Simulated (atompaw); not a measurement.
# PBE PAW (atompaw) dataset for radium, scalar-relativistic all-electron reference.

```
Element                 : Ra (Z = 88)
Generator               : atompaw 4.2.0.5
Type                    : PAW
Functional              : PBE
Relativity              : scalar-relativistic
Frozen core             : [Xe] 4f14 5d10
Valence charge          : 10
Reference configuration : 6s2 6p6 6d0 7s1.5 7p0 (charge +0.5)
Partial waves           : 6s (bound): rc 2.80 bohr; 7s (bound): rc 3.00 bohr; 6p (bound): rc 3.00 bohr; 7p (bound, empty): rc 3.00 bohr; 6d (bound, empty): rc 3.00 bohr; 6d channel at 3.65 Ry: rc 3.00 bohr
Local potential         : troulliermartins scheme with l = 3 at 0 Ry, radius 2.00 bohr
Core correction         : smooth core density matched at 2.85 bohr
Augmentation charge     : sinc compensation charge, radius 2.75 bohr; PAW radius 3.00 bohr; waves and projectors: custom polynom vanderbiltortho
```

All-electron outer shells of the reference configuration (PBE, scalar-relativistic, ld1.x):

```json
{"shell": "5d", "level (eV)": "-71.93", "outermost node (bohr)": "0.46", "outermost maximum (bohr)": "0.88"}
{"shell": "6s", "level (eV)": "-37.68", "outermost node (bohr)": "0.86", "outermost maximum (bohr)": "1.53"}
{"shell": "6p", "level (eV)": "-19.26", "outermost node (bohr)": "0.98", "outermost maximum (bohr)": "1.84"}
{"shell": "7s", "level (eV)": "-5.42", "outermost node (bohr)": "1.99", "outermost maximum (bohr)": "3.95"}
{"shell": "6d", "level (eV)": "-3.61", "outermost node (bohr)": "1.22", "outermost maximum (bohr)": "2.92"}
{"shell": "7p", "level (eV)": "-2.75", "outermost node (bohr)": "2.54", "outermost maximum (bohr)": "5.33"}
```

(1) Estimate the cutoffs (Ry, on a coarse ladder) from which the occupation-weighted sum of valence levels, in a spherical-Bessel basis at the reference potential, stays within 10 and 1 mRy of its value at 400 Ry.

(2) What does a ghost test show?

(3) Is the overlap operator S = 1 + Σ q|β⟩⟨β| positive definite (Bessel basis up to 400 Ry)?

Answers

(1) 8 Ry and 15 Ry.

(2) Ghost state, extra bound levels that the all-electron valence spectrum of the same l lacks: s at -81.9 eV. A true bound ghost makes a file unfit for plane-wave use.

(3) Yes: its lowest eigenvalue is 0.51 (s channel).

Run time: the atompaw run behind this took 41 s of wall time on one thread (processor not recorded).
